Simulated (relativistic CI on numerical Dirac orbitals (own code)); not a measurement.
Electric-dipole lines of Fm LXI

Method of calculation: Dirac-Coulomb-Breit CI, separate exchange-only KLI orbitals for each configuration, model QED, unscaled Slater integrals (own radial code, finite nucleus).

Configuration list (outside the closed core [Ar] 3d10): 4s2.4p6.4d4, 4s2.4p6.4d3.4f, 4s2.4p5.4d5, 4s.4p6.4d5, 4s.4p6.4d4.4f, 4s2.4p6.4d3.5s, 4s2.4p6.4d3.5d, 4s2.4p6.4d3.5g, 4p6.4d6, 4p5.4d7, 4s2.4p6.4d2.5s2, 4s2.4p6.4d.4f.5s2, 4s.4p6.4d2.4f.5s2, 4s2.4p6.4d.5s2.5d. Double excitations out of closed p, d and f shells are left out; levels of such configurations are missing from the list, as are those of other unlisted configurations, and high levels can miss mixing partners.

```csv
λ vac (nm),Lower,Upper,A (s⁻¹),E lower (eV),E upper (eV)
2.7806,4s2.4p6.4d4 5D_2 [4],4s2.4p6.4d3.4f 3F°_3 [159],2.53e+12,93.681,539.565
2.7823,4s2.4p6.4d4 3F_4 [3],4s2.4p6.4d3.4f 3H°_4 [153],2.73e+12,91.329,536.952
2.7866,4s2.4p6.4d4 5D_1 [2],4s2.4p6.4d3.4f 3D°_2 [134],3.28e+12,83.385,528.309
2.7871,4s2.4p6.4d4 3P_0 [1],4s2.4p6.4d3.4f 3D°_1 [55],8.64e+12,0.000,444.850
2.7918,4s2.4p6.4d4 3F_3 [5],4s2.4p6.4d3.4f 3F°_3 [159],3.34e+12,95.459,539.565
2.7925,4s2.4p6.4d4 3F_4 [3],4s2.4p5.4d5 3F°_4 [148],1.15e+12,91.329,535.320
2.7959,4s2.4p6.4d4 5D_1 [2],4s2.4p6.4d3.4f 5F°_1 [131],8.39e+12,83.385,526.841
2.7994,4s2.4p6.4d4 5D_2 [4],4s2.4p6.4d3.4f 3F°_2 [151],2.99e+12,93.681,536.580
2.8083,4s2.4p6.4d4 3F_3 [5],4s2.4p6.4d3.4f 3H°_4 [153],3.08e+12,95.459,536.952
2.8088,4s2.4p6.4d4 5D_2 [4],4s2.4p6.4d3.4f 3D°_1 [147],6.09e+12,93.681,535.092
2.8246,4s2.4p6.4d4 3F_4 [3],4s2.4p6.4d3.4f 3I°_5 [139],7.02e+12,91.329,530.266
2.8300,4s2.4p6.4d4 3F_4 [3],4s2.4p6.4d3.4f 3F°_4 [136],1.53e+12,91.329,529.431
2.8347,4s2.4p6.4d4 3F_4 [3],4s2.4p6.4d3.4f 3F°_4 [135],2.64e+12,91.329,528.715
2.8445,4s2.4p6.4d4 3F_4 [3],4s2.4p6.4d3.4f 1F°_3 [132],1.73e+12,91.329,527.195
2.8600,4s2.4p6.4d4 5D_2 [4],4s2.4p6.4d3.4f 1F°_3 [132],3.10e+12,93.681,527.195
2.8617,4s2.4p6.4d4 3F_3 [5],4s2.4p6.4d3.4f 3F°_4 [135],1.39e+12,95.459,528.715
2.8644,4s2.4p6.4d4 3F_3 [5],4s2.4p6.4d3.4f 3D°_2 [134],2.62e+12,95.459,528.309
3.0504,4s2.4p6.4d4 3F_4 [3],4s2.4p6.4d3.4f 3G°_3 [94],1.28e+12,91.329,497.780
3.2106,4s2.4p6.4d4 1I_6 [11],4s2.4p5.4d5 3G°_5 [199],1.68e+12,180.266,566.442
3.2194,4s2.4p6.4d4 3H_5 [10],4s2.4p5.4d5 3G°_4 [195],1.45e+12,178.050,563.168
```

Terms are leading LS components. Brackets give the number of a level in order of energy, since labels repeat. The list gives strong lines, with weight on those to low levels, without lines whose two gauges differ by over a factor of 2.5, among the lowest 200 of 2007 levels, so that lines to higher ones, which can be the strongest, are missing. Levels whose partners in the same complex of configurations lie outside the list can be far off, and so can their lines. Rates are taken at the computed energies, electric ones in the length gauge.

At this charge energies of transitions that change n are usually good to better than 1 %, and those within a shell (Δn = 0) to a few per cent.

LS names give the leading component of a level, which can be under half, so a name can repeat, a term be missing and a line seem to break the LS rules.

Cost: the calculation behind this needed 1.7 s of wall time on one thread of Arm Neoverse V1. The host was shared, so the time is rough.
